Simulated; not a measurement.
Computed with an electronic-structure code on PBE0-D4/def2-TZVP structures; ΔE is electronic, products minus reactants. CBS: MP2 limit from def2 TZ/QZ plus the TZ coupled-cluster correction, frozen cores. DFT in def2-TZVPP. B3LYP here is the variant with VWN-RPA as its local correlation; programs differ in this. Each species was taken in one conformer, which may not be the lowest.

Reaction (formal exchange of groups at a B–S bond): `BSB(O)Cl` + `OC(O)CF` → `OB(Cl)CF` + `BSC(O)O`

```csv
level,ΔE (kJ/mol)
B3LYP,72.2
HF/CBS(def2),90.0
```

Q: What does CCSD(T)/CBS give? (Estimate.)

A: Computed: +82.6 kJ/mol. The listed levels differ from it by -10.4, 7.4 kJ/mol.

Largest T1 diagnostic among the species: 0.014.

From PBE to PBE0 (25 % exact exchange), in def2-TZVPP and without D4, ΔE moves by +8.4 kJ/mol. In def2-TZVPP, CCSD(T) changes the Hartree–Fock value by −7.1 kJ/mol (the triples alone add −1.7 kJ/mol) and MP2 changes it by −3.5 kJ/mol.

CCSD(T)/CBS has its own doubt, a few kJ/mol and more with outer-core shells, so smaller differences from it don't rank the levels.

Wall times of runs on species here (8 to 10 atoms): PBE0-D4/def2-TZVPP single point (4 runs), 2 to 3.1 s each on 2 to 4 threads; PBE0-D4/def2-TZVP vibrational analysis (2 runs), 2 to 2.1 min each on 2 threads. They ran on various Arm Neoverse and Intel Xeon processors. The hosts were shared, so the times are rough. The program was a development build.
